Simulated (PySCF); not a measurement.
PySCF input for C3H9B, SMILES CB(C)C, M06-2X/def2-TZVP. The structure is a stationary point at B3LYP-D3(BJ)/def2-SVP. The isomer is the one that the SMILES or the coordinates give; other isomers of the formula were not compared.

```python
import numpy as np
from pyscf import gto, scf, dft, lo
from pyscf.data import radii
from pyscf.prop.polarizability import rks as pol

mol = gto.M(
    atom='''
    B     0.00064682    0.01083746    0.01132301
    C     1.51626218   -0.14478208   -0.39050676
    H     1.94924729   -1.11910570   -0.10880914
    H     2.06474612    0.60844826    0.21263162
    H     1.74440226    0.06950350   -1.44663302
    C    -0.54689449   -0.69081317    1.31190712
    H    -1.10724919   -1.58530227    0.96974283
    H    -1.28135787   -0.07716868    1.85994020
    H     0.22682587   -1.04838736    2.00944016
    C    -0.96842854    0.84033062   -0.91566561
    H    -1.93326971    1.11793213   -0.46375643
    H    -1.18736735    0.20704411   -1.79909086
    H    -0.48484627    1.74443649   -1.32448890
    ''',
    basis='def2-TZVP',
    charge=0,
    spin=0,
    max_memory=1600,
    verbose=4,
)
mf = dft.RKS(mol, xc='m06-2x').density_fit(auxbasis='def2-universal-jkfit')
mf.grids.level = 4
mf.conv_tol = 1e-10
mf.max_cycle = 100
mf.kernel()
mf.analyze()

dm = mf.make_rdm1()
dma, dmb = (dm[0], dm[1]) if dm.ndim == 3 else (dm / 2, dm / 2)
S, Zs, sl = mol.intor('int1e_ovlp'), mol.atom_charges(), mol.aoslice_by_atom()[:, 2:]
def atom_sum(d, blocks=sl):
    return np.array([d[p0:p1].sum() for p0, p1 in blocks])
pop = {'Mulliken': (atom_sum(np.diag(dma @ S)), atom_sum(np.diag(dmb @ S)))}
for name, c in (('lowdin', lo.orth_ao(mol, 'lowdin', pre_orth_ao=None)), ('meta_lowdin', lo.orth_ao(mol, 'meta_lowdin'))):
    c = S @ c
    pop[name] = (atom_sum(np.diag(c.T @ dma @ c)), atom_sum(np.diag(c.T @ dmb @ c)))
orbo = mf.mo_coeff[:, mf.mo_occ > 0]
c = S @ lo.vec_lowdin(lo.iao.iao(mol, orbo), S)
ref = lo.iao.reference_mol(mol).aoslice_by_atom()[:, 2:]
pop['IAO'] = (atom_sum(np.diag(c.T @ dma @ c), ref), atom_sum(np.diag(c.T @ dmb @ c), ref))
for name, (a, b) in pop.items():
    print(name, 'charges', (Zs - a - b).round(4), 'spin', (a - b).round(4))
PS, RS = (dma + dmb) @ S, (dma - dmb) @ S
mayer = np.array([[(PS[a:b, c:d] * PS[c:d, a:b].T + RS[a:b, c:d] * RS[c:d, a:b].T).sum() for c, d in sl] for a, b in sl])
c = S @ lo.orth_ao(mol, 'lowdin', pre_orth_ao=None)
wa, wb = c.T @ dma @ c, c.T @ dmb @ c
wiberg = np.array([[2 * (wa[a:b, e:f]**2 + wb[a:b, e:f]**2).sum() for e, f in sl] for a, b in sl])
for i in range(mol.natm):
    for j in range(i):
        if max(mayer[i, j], wiberg[i, j]) > 0.1:
            print(f'bond order {mol.atom_symbol(j)}{j + 1}-{mol.atom_symbol(i)}{i + 1}: Mayer {mayer[i, j]:.3f}, Wiberg (Lowdin) {wiberg[i, j]:.3f}')
# multipoles about the centre of nuclear charge
Zn = np.array([gto.charge(mol.atom_pure_symbol(i)) for i in range(mol.natm)])
O = Zn @ mol.atom_coords() / Zn.sum()
R = mol.atom_coords() - O
with mol.with_common_orig(O):
    r, rr = mol.intor('int1e_r'), mol.intor('int1e_rr').reshape(3, 3, mol.nao, mol.nao)
dip = (Zs @ R - np.einsum('xij,ij->x', r, dma + dmb)) * 2.541746473
q2 = np.einsum('a,ax,ay->xy', Zs, R, R) - np.einsum('xyij,ij->xy', rr, dma + dmb)
quad = (1.5 * q2 - 0.5 * np.trace(q2) * np.eye(3)) * 1.3450342
print('dipole / D', dip.round(4), 'traceless quadrupole (Buckingham) / D A', quad.round(4))
# charges fitted to the electrostatic potential on shells of 1.4 to 2.0 van der Waals radii
rv = radii.VDW[Zn]
leb = dft.LebedevGrid.MakeAngularGrid(50)[:, :3]
pts = np.vstack([p for s in (1.4, 1.6, 1.8, 2.0) for i in range(mol.natm) for p in [mol.atom_coord(i) + s * rv[i] * leb]
                 for p in [p[(np.linalg.norm(p[:, None] - mol.atom_coords(), axis=2) >= s * rv - 1e-6).all(1)]]])
A = 1 / np.linalg.norm(pts[:, None] - mol.atom_coords(), axis=2)
V = A @ Zs - np.hstack([np.einsum('gij,ij->g', mol.intor('int1e_grids', grids=p), dma + dmb) for p in np.array_split(pts, 40)])
n = mol.natm
esp = np.linalg.solve(np.block([[A.T @ A, np.ones((n, 1))], [np.ones((1, n)), np.zeros((1, 1))]]), np.r_[A.T @ V, mol.charge])[:n]
print('ESP charges', esp.round(4))
p = pol.Polarizability(mf)
p.max_cycle_cphf = 60
try:
    alpha = p.polarizability()
except RuntimeError as err:
    print('polarisability failed:', err)
```

Program output:

```
[...]
MO #108 energy= 2.22016114898819   occ= 0
MO #109 energy= 2.23148789008409   occ= 0
MO #110 energy= 2.23825643318463   occ= 0
MO #111 energy= 2.26511034708655   occ= 0
MO #112 energy= 2.30617306293861   occ= 0
MO #113 energy= 2.32110559448384   occ= 0
MO #114 energy= 2.37038206146335   occ= 0
MO #115 energy= 2.3824569783992    occ= 0
MO #116 energy= 2.39464970141054   occ= 0
MO #117 energy= 2.41501304069229   occ= 0
MO #118 energy= 2.42980288762552   occ= 0
MO #119 energy= 2.49425813465909   occ= 0
MO #120 energy= 2.49622394334416   occ= 0
MO #121 energy= 2.52764290719455   occ= 0
MO #122 energy= 2.57558412301012   occ= 0
MO #123 energy= 2.59322420036429   occ= 0
MO #124 energy= 2.59602634693984   occ= 0
MO #125 energy= 2.60212926709457   occ= 0
MO #126 energy= 2.61129111910702   occ= 0
MO #127 energy= 2.6294684602196    occ= 0
MO #128 energy= 2.66565575190902   occ= 0
MO #129 energy= 2.70738909133618   occ= 0
MO #130 energy= 2.71094357286106   occ= 0
MO #131 energy= 2.76507194131352   occ= 0
MO #132 energy= 2.84785043538      occ= 0
MO #133 energy= 2.90653496834574   occ= 0
MO #134 energy= 2.92373395602818   occ= 0
MO #135 energy= 2.94027282916954   occ= 0
MO #136 energy= 2.97033004312098   occ= 0
MO #137 energy= 2.98340910607971   occ= 0
MO #138 energy= 3.0950467485366    occ= 0
MO #139 energy= 3.20428388400791   occ= 0
MO #140 energy= 3.21986999817205   occ= 0
MO #141 energy= 3.24909700990298   occ= 0
MO #142 energy= 3.2768516420163    occ= 0
MO #143 energy= 3.2907289606289    occ= 0
MO #144 energy= 3.31135839117149   occ= 0
MO #145 energy= 3.31506490050783   occ= 0
MO #146 energy= 3.33900921026805   occ= 0
MO #147 energy= 3.34936690118799   occ= 0
MO #148 energy= 3.39744740321329   occ= 0
MO #149 energy= 3.41633459286462   occ= 0
MO #150 energy= 3.4747188401899    occ= 0
MO #151 energy= 3.54706092203655   occ= 0
MO #152 energy= 3.55562317562993   occ= 0
MO #153 energy= 3.55800410977019   occ= 0
MO #154 energy= 3.58147921691205   occ= 0
MO #155 energy= 3.60762162466989   occ= 0
MO #156 energy= 3.63464787501215   occ= 0
MO #157 energy= 3.71958476588837   occ= 0
MO #158 energy= 3.74289779257636   occ= 0
MO #159 energy= 3.74803967966557   occ= 0
MO #160 energy= 3.76059531125526   occ= 0
MO #161 energy= 3.80422476902438   occ= 0
MO #162 energy= 3.87227558621121   occ= 0
MO #163 energy= 3.91989512169533   occ= 0
MO #164 energy= 3.92743464024112   occ= 0
MO #165 energy= 4.06799756412306   occ= 0
MO #166 energy= 4.27835211280341   occ= 0
MO #167 energy= 4.27900020264686   occ= 0
MO #168 energy= 4.28454882685442   occ= 0
MO #169 energy= 4.29957964300007   occ= 0
MO #170 energy= 4.31340126299437   occ= 0
MO #171 energy= 4.38278351017108   occ= 0
MO #172 energy= 4.44148777298014   occ= 0
MO #173 energy= 4.44328459495623   occ= 0
MO #174 energy= 4.55925629312488   occ= 0
MO #175 energy= 15.2456175892765   occ= 0
MO #176 energy= 22.3576549243837   occ= 0
MO #177 energy= 22.364622899432    occ= 0
MO #178 energy= 22.5725287113367   occ= 0
 ** Mulliken pop on meta-lowdin orthogonal AOs  **
 ** Mulliken pop  **
pop of  0 B 1s            1.99979
pop of  0 B 2s            0.81619
pop of  0 B 3s            0.00246
pop of  0 B 4s            0.00012
pop of  0 B 5s            0.00040
pop of  0 B 2px           0.79313
pop of  0 B 2py           0.41028
pop of  0 B 2pz           0.67139
pop of  0 B 3px           0.00458
pop of  0 B 3py           0.00293
pop of  0 B 3pz           0.00394
pop of  0 B 4px           0.00029
pop of  0 B 4py           0.00013
pop of  0 B 4pz           0.00025
pop of  0 B 3dxy          0.00073
pop of  0 B 3dyz          0.00078
pop of  0 B 3dz^2         0.00063
pop of  0 B 3dxz          0.00097
pop of  0 B 3dx2-y2       0.00069
pop of  0 B 4dxy          0.00014
pop of  0 B 4dyz          0.00013
pop of  0 B 4dz^2         0.00018
pop of  0 B 4dxz          0.00022
pop of  0 B 4dx2-y2       0.00017
pop of  0 B 4f-3          0.00008
pop of  0 B 4f-2          0.00020
pop of  0 B 4f-1          0.00015
pop of  0 B 4f+0          0.00013
pop of  0 B 4f+1          0.00010
pop of  0 B 4f+2          0.00012
pop of  0 B 4f+3          0.00014
pop of  1 C 1s            1.99995
pop of  1 C 2s            1.02995
pop of  1 C 3s            0.00162
pop of  1 C 4s            0.00105
pop of  1 C 5s            0.00001
pop of  1 C 2px           1.19311
pop of  1 C 2py           1.10736
pop of  1 C 2pz           1.11194
pop of  1 C 3px           0.00115
pop of  1 C 3py           0.00118
pop of  1 C 3pz           0.00157
pop of  1 C 4px           0.00034
pop of  1 C 4py           0.00014
pop of  1 C 4pz           0.00021
pop of  1 C 3dxy          0.00037
pop of  1 C 3dyz          0.00096
pop of  1 C 3dz^2         0.00076
pop of  1 C 3dxz          0.00037
pop of  1 C 3dx2-y2       0.00051
pop of  1 C 4dxy          0.00027
pop of  1 C 4dyz          0.00005
pop of  1 C 4dz^2         0.00025
pop of  1 C 4dxz          0.00024
pop of  1 C 4dx2-y2       0.00010
pop of  1 C 4f-3          0.00007
pop of  1 C 4f-2          0.00001
pop of  1 C 4f-1          0.00020
pop of  1 C 4f+0          0.00071
pop of  1 C 4f+1          0.00016
pop of  1 C 4f+2          0.00003
pop of  1 C 4f+3          0.00064
pop of  2 H 1s            0.87737
pop of  2 H 2s            0.00351
pop of  2 H 3s            0.00214
pop of  2 H 2px           0.00016
pop of  2 H 2py           0.00049
pop of  2 H 2pz           0.00004
pop of  3 H 1s            0.86094
pop of  3 H 2s            0.00344
pop of  3 H 3s            0.00206
pop of  3 H 2px           0.00032
pop of  3 H 2py           0.00027
pop of  3 H 2pz           0.00017
pop of  4 H 1s            0.88349
pop of  4 H 2s            0.00359
pop of  4 H 3s            0.00213
pop of  4 H 2px           0.00008
pop of  4 H 2py           0.00003
pop of  4 H 2pz           0.00058
pop of  5 C 1s            1.99995
pop of  5 C 2s            1.02981
pop of  5 C 3s            0.00163
pop of  5 C 4s            0.00105
pop of  5 C 5s            0.00001
pop of  5 C 2px           1.12658
pop of  5 C 2py           1.13050
pop of  5 C 2pz           1.15599
pop of  5 C 3px           0.00175
pop of  5 C 3py           0.00100
pop of  5 C 3pz           0.00119
pop of  5 C 4px           0.00028
pop of  5 C 4py           0.00018
pop of  5 C 4pz           0.00023
pop of  5 C 3dxy          0.00090
pop of  5 C 3dyz          0.00069
pop of  5 C 3dz^2         0.00030
pop of  5 C 3dxz          0.00087
pop of  5 C 3dx2-y2       0.00020
pop of  5 C 4dxy          0.00018
pop of  5 C 4dyz          0.00021
pop of  5 C 4dz^2         0.00011
pop of  5 C 4dxz          0.00036
pop of  5 C 4dx2-y2       0.00005
pop of  5 C 4f-3          0.00002
pop of  5 C 4f-2          0.00102
pop of  5 C 4f-1          0.00012
pop of  5 C 4f+0          0.00006
pop of  5 C 4f+1          0.00021
pop of  5 C 4f+2          0.00020
pop of  5 C 4f+3          0.00018
pop of  6 H 1s            0.86120
pop of  6 H 2s            0.00343
pop of  6 H 3s            0.00206
pop of  6 H 2px           0.00022
pop of  6 H 2py           0.00044
pop of  6 H 2pz           0.00010
pop of  7 H 1s            0.87605
pop of  7 H 2s            0.00349
pop of  7 H 3s            0.00214
pop of  7 H 2px           0.00029
pop of  7 H 2py           0.00022
pop of  7 H 2pz           0.00019
pop of  8 H 1s            0.88370
pop of  8 H 2s            0.00359
pop of  8 H 3s            0.00213
pop of  8 H 2px           0.00031
pop of  8 H 2py           0.00009
pop of  8 H 2pz           0.00028
pop of  9 C 1s            1.99995
pop of  9 C 2s            1.02985
pop of  9 C 3s            0.00162
pop of  9 C 4s            0.00105
pop of  9 C 5s            0.00001
pop of  9 C 2px           1.14095
pop of  9 C 2py           1.12518
pop of  9 C 2pz           1.14722
pop of  9 C 3px           0.00158
pop of  9 C 3py           0.00104
pop of  9 C 3pz           0.00130
pop of  9 C 4px           0.00027
pop of  9 C 4py           0.00013
pop of  9 C 4pz           0.00027
pop of  9 C 3dxy          0.00067
pop of  9 C 3dyz          0.00089
pop of  9 C 3dz^2         0.00021
pop of  9 C 3dxz          0.00059
pop of  9 C 3dx2-y2       0.00059
pop of  9 C 4dxy          0.00019
pop of  9 C 4dyz          0.00022
pop of  9 C 4dz^2         0.00016
pop of  9 C 4dxz          0.00011
pop of  9 C 4dx2-y2       0.00025
pop of  9 C 4f-3          0.00003
pop of  9 C 4f-2          0.00072
pop of  9 C 4f-1          0.00027
pop of  9 C 4f+0          0.00007
pop of  9 C 4f+1          0.00002
pop of  9 C 4f+2          0.00045
pop of  9 C 4f+3          0.00025
pop of  10 H 1s           0.88495
pop of  10 H 2s           0.00359
pop of  10 H 3s           0.00213
pop of  10 H 2px          0.00049
pop of  10 H 2py          0.00005
pop of  10 H 2pz          0.00013
pop of  11 H 1s           0.86281
pop of  11 H 2s           0.00342
pop of  11 H 3s           0.00207
pop of  11 H 2px          0.00008
pop of  11 H 2py          0.00020
pop of  11 H 2pz          0.00047
pop of  12 H 1s           0.87393
pop of  12 H 2s           0.00347
pop of  12 H 3s           0.00213
pop of  12 H 2px          0.00012
pop of  12 H 2py          0.00043
pop of  12 H 2pz          0.00015
 [note: PySCF takes these on meta-Lowdin orbitals]
 ** Mulliken atomic charges  **
charge of    0B =      0.28857
charge of    1C =     -0.45526
charge of    2H =      0.11629
charge of    3H =      0.13280
charge of    4H =      0.11009
charge of    5C =     -0.45583
charge of    6H =      0.13255
charge of    7H =      0.11762
charge of    8H =      0.10990
charge of    9C =     -0.45611
charge of   10H =      0.10866
charge of   11H =      0.13094
charge of   12H =      0.11977
Dipole moment(X, Y, Z, Debye): -0.00310, -0.03417, -0.03664
Mulliken charges [ 0.1989 -0.4956  0.142   0.1513  0.136  -0.4928  0.1505  0.1418  0.1352
 -0.4959  0.1331  0.1509  0.1445] spin [0. 0. 0. 0. 0. 0. 0. 0. 0. 0. 0. 0. 0.]
lowdin charges [-0.5353 -0.2673  0.1436  0.1645  0.1384 -0.2676  0.1638  0.1441  0.1382
 -0.2679  0.1364  0.1614  0.1477] spin [0. 0. 0. 0. 0. 0. 0. 0. 0. 0. 0. 0. 0.]
meta_lowdin charges [ 0.2886 -0.4553  0.1163  0.1328  0.1101 -0.4558  0.1325  0.1176  0.1099
 -0.4561  0.1087  0.1309  0.1198] spin [0. 0. 0. 0. 0. 0. 0. 0. 0. 0. 0. 0. 0.]
IAO charges [ 0.3744 -0.5705  0.1451  0.1618  0.139  -0.5712  0.1615  0.1464  0.1388
 -0.5713  0.1375  0.1599  0.1486] spin [0. 0. 0. 0. 0. 0. 0. 0. 0. 0. 0. 0. 0.]
bond order B1-C2: Mayer 1.024, Wiberg (Lowdin) 1.312
bond order B1-H3: Mayer 0.004, Wiberg (Lowdin) 0.118
bond order C2-H3: Mayer 0.959, Wiberg (Lowdin) 0.866
bond order B1-H4: Mayer 0.041, Wiberg (Lowdin) 0.145
bond order C2-H4: Mayer 0.924, Wiberg (Lowdin) 0.833
bond order B1-H5: Mayer -0.005, Wiberg (Lowdin) 0.112
bond order C2-H5: Mayer 0.967, Wiberg (Lowdin) 0.872
bond order B1-C6: Mayer 1.027, Wiberg (Lowdin) 1.312
bond order C2-C6: Mayer -0.021, Wiberg (Lowdin) 0.123
bond order B1-H7: Mayer 0.040, Wiberg (Lowdin) 0.144
bond order C6-H7: Mayer 0.925, Wiberg (Lowdin) 0.835
bond order B1-H8: Mayer 0.008, Wiberg (Lowdin) 0.119
bond order C6-H8: Mayer 0.957, Wiberg (Lowdin) 0.865
bond order B1-H9: Mayer -0.006, Wiberg (Lowdin) 0.112
bond order C6-H9: Mayer 0.968, Wiberg (Lowdin) 0.873
bond order B1-C10: Mayer 1.024, Wiberg (Lowdin) 1.310
bond order C2-C10: Mayer -0.022, Wiberg (Lowdin) 0.124
bond order C6-C10: Mayer -0.028, Wiberg (Lowdin) 0.121
bond order B1-H11: Mayer -0.007, Wiberg (Lowdin) 0.110
bond order C10-H11: Mayer 0.970, Wiberg (Lowdin) 0.875
bond order B1-H12: Mayer 0.037, Wiberg (Lowdin) 0.141
bond order C10-H12: Mayer 0.928, Wiberg (Lowdin) 0.839
bond order B1-H13: Mayer 0.009, Wiberg (Lowdin) 0.122
bond order C10-H13: Mayer 0.954, Wiberg (Lowdin) 0.860
dipole / D [-0.0031 -0.0342 -0.0366] traceless quadrupole (Buckingham) / D A [[-0.7202  0.8486  0.4676]
 [ 0.8486  0.988   1.1643]
 [ 0.4676  1.1643 -0.2678]]
ESP charges [ 0.9465 -0.8751  0.1867  0.1848  0.185  -0.8532  0.1798  0.1809  0.1796
 -0.8586  0.1797  0.1804  0.1833]
Isotropic polarizability 51.4025405428
Polarizability anisotropy 6.44540486324
 [note: both in bohr^3. PySCF takes this anisotropy from the diagonal elements only; in this frame the off-diagonal ones are not small (xy -1.62, xz -1.14, yz -4.85), so the true, rotation-invariant anisotropy is considerably larger]
```

The run converged.

Cost: about 5 core-minutes (a rough figure).
